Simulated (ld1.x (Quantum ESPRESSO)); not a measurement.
Scattering properties, RRKJ potential for actinium (Ac)

ld1.x (Quantum ESPRESSO) 7.5 input, shortened:

```
&input
   title='Ac', zed=89., rel=1, dft='PBE', iswitch=3,
   config='[Rn] 5f0 6d1 7s0 7p0'
 /
 &inputp
   pseudotype=2, tm=.false., lloc=-1, rcloc=1.75,
   nlcc=.true., rcore=2.05
 /
4
6S  1  0   2.00   0.00  2.80  2.80  0.0
6P  2  1   6.00   0.00  3.25  3.25  0.0
6D  3  2   1.00   0.00  2.60  2.60  0.0
5F  4  3   0.00   0.00  2.25  2.25  0.0
 &test
   configts(1)='5f0 6s2 6p6 6d1 7s0 7p0'
 /
```

The phase is arctan(r·u′/u) with u = r·R(r), unwrapped; energies in Ry, scanned from -6 to 5 Ry. A pole is an energy at which the radial function vanishes at the test radius. The pseudo phase is shifted by a multiple of π to meet the all-electron one at the reference energy, and phase errors are pseudo minus all-electron; the curves can meet again beyond the range given. Levels narrower than the energy grid can be missing from the lists of poles. Where the grid stepped over a known ghost or core level, its pole and its step of π were put in at the level’s energy.

Problem. For each channel, where are the poles, and over which energies does the pseudopotential scatter like the atom?

Solution.

```tsv
channel	radius (bohr)	reference energy (Ry)	poles, all-electron	poles, pseudo	unbroken range about the reference energy with phases within 0.05 rad	phase error 1 Ry above the reference energy (rad)
s	3.55	-3.90	-3.88, 0.53	-4.28, -3.88, 0.50	-4.3 to -1.2	+0.002
p	3.55	-2.39	-2.28, 1.82	-2.28, -0.27, 2.53	below -1.2	-0.021
d	3.55	-0.98	-0.41, 3.85	-0.42, 2.67	below 0.7	-0.007
f	3.55	-0.89	-0.79, 2.04	-0.79, 2.23	below 0.2	+0.029
```

Note: ghost state, extra bound levels that the all-electron valence spectrum of the same l lacks: s at -58.2 eV. A true bound ghost makes a file unfit for plane-wave use.

Phases in the p channel:

| E (Ry) | all-electron | pseudo |
| --- | --- | --- |
| -6.00 | 1.439 | 1.439 |
| -5.74 | 1.435 | 1.435 |
| -5.48 | 1.430 | 1.430 |
| -5.22 | 1.425 | 1.425 |
| -4.96 | 1.419 | 1.419 |
| -4.70 | 1.413 | 1.413 |
| -4.44 | 1.405 | 1.405 |
| -4.18 | 1.397 | 1.397 |
| -3.92 | 1.386 | 1.386 |
| -3.66 | 1.372 | 1.372 |
| -3.40 | 1.354 | 1.354 |
| -3.14 | 1.326 | 1.326 |
| -2.88 | 1.273 | 1.272 |
| -2.62 | 1.069 | 1.066 |
| -2.36 | -1.421 | -1.421 |
| -2.10 | -1.687 | -1.689 |
| -1.84 | -1.759 | -1.764 |
| -1.58 | -1.812 | -1.823 |
| -1.32 | -1.869 | -1.896 |
| -1.06 | -1.946 | -2.023 |
| -0.80 | -2.073 | -2.409 |
| -0.54 | -2.327 | -4.065 |
| -0.28 | -2.933 | -4.696 |
| -0.02 | -3.802 | -4.939 |
| 0.24 | -4.246 | -5.260 |
| 0.50 | -4.438 | -6.180 |
| 0.76 | -4.539 | -7.202 |
| 1.02 | -4.603 | -7.520 |
| 1.28 | -4.648 | -7.651 |
| 1.54 | -4.682 | -7.723 |
| 1.80 | -4.710 | -7.771 |
| 2.06 | -4.736 | -7.806 |
| 2.32 | -4.760 | -7.834 |
| 2.58 | -4.783 | -7.858 |
| 2.84 | -4.809 | -7.880 |
| 3.10 | -4.839 | -7.902 |
| 3.36 | -4.877 | -7.924 |
| 3.62 | -4.929 | -7.949 |
| 3.88 | -5.010 | -7.978 |
| 4.14 | -5.163 | -8.015 |
| 4.40 | -5.539 | -8.069 |
| 4.66 | -6.510 | -8.157 |
| 4.92 | -7.242 | -8.333 |

The run behind this took 4 s on one thread (processor not recorded).
